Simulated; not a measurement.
The numbers below are computed, except where a source is named.
Species: the moscovium ion Mc8+. Configuration: [Rn] 5f14 6d7 (not the ground configuration). Code: a radial shooting solver on a logarithmic mesh with Libxc functionals. Model: scalar-relativistic Kohn-Sham, PBE, spin-polarised, spherical densities, finite nucleus; open shells are filled with parallel spins first (spin-orbit coupling, left out, can overturn this in heavy ions); Fermi nuclear charge, rms radius 6.1 fm (estimated from 0.836 A^(1/3) + 0.57 fm).

Radial electron density D(r) = 4 pi r^2 rho(r):

r (bohr)   D(r) (e/bohr)  spin D(r)
0.0004372          35.60  -0.000149
0.0005049          41.49  -0.000172
0.0005831          48.16  -0.000198
0.0006788          56.10  -0.000229
0.000784           64.51  -0.000261
0.0009054          73.80  -0.000295
0.001046           83.97  -0.000331
0.001208           94.96  -0.000368
0.001395           106.7  -0.000405
0.001624           119.6  -0.000444
0.001875           132.1  -0.000477
0.002165           144.4  -0.000507
0.002501           156.2  -0.000530
0.002888           166.8  -0.000545
0.003336           175.6  -0.000551
0.003883           182.3  -0.000550
0.004485           185.5  -0.000544
0.005179           185.3  -0.000540
0.005981           181.6  -0.000547
0.006908           175.1  -0.000573
0.007978           166.9  -0.000622
0.009287           158.4  -0.000677
0.01073            153.2  -0.000660
0.01239            153.1  -0.000404
0.01431            160.3   0.000438
0.01652            175.2    0.00249
0.01923            197.3    0.00713
0.02221            219.7     0.0155
0.02565            237.1     0.0299
0.02963            243.7     0.0525
0.03421            236.7     0.0853
0.03951            219.2      0.128
0.046              199.6      0.179
0.05312            191.9      0.221
0.06135            201.4      0.241
0.07085            223.1      0.221
0.08183            241.3      0.155
0.0945             239.6     0.0611
0.11               213.1    -0.0100
0.1271             181.7     0.0157
0.1467             167.1      0.155
0.1695             176.1      0.336
0.1957             190.3      0.415
0.2278             182.5      0.283
0.2631             147.3     0.0593
0.3039             106.0     0.0112
0.3509             82.22      0.304
0.4053             79.63      0.739
0.4681             82.60      0.869
0.5449             76.26      0.463
0.6293             61.34    -0.0188
0.7268             45.85     0.0756
0.8394             34.71      0.997
0.9694             27.21       2.30
1.119              20.86       3.22
1.303              14.23       3.23
1.505              8.578       2.45
1.738              4.361       1.45
2.007              1.822      0.661
2.318             0.6073      0.231
2.677             0.1546     0.0597
3.117            0.02556    0.00980
3.6             0.003125    0.00117
4.157          0.0002447  0.0000872

D(r) has 5 maxima, at r = 0.00478, 0.0296, 0.0872, 0.204, 0.468 bohr, and minima at 0.0115, 0.0527, 0.148, 0.383 bohr, inside which lie 1.76, 10.41, 30.21, 62.67 electrons.

Timing: the run behind this took 0.28 s of wall time on one thread (processor not recorded).
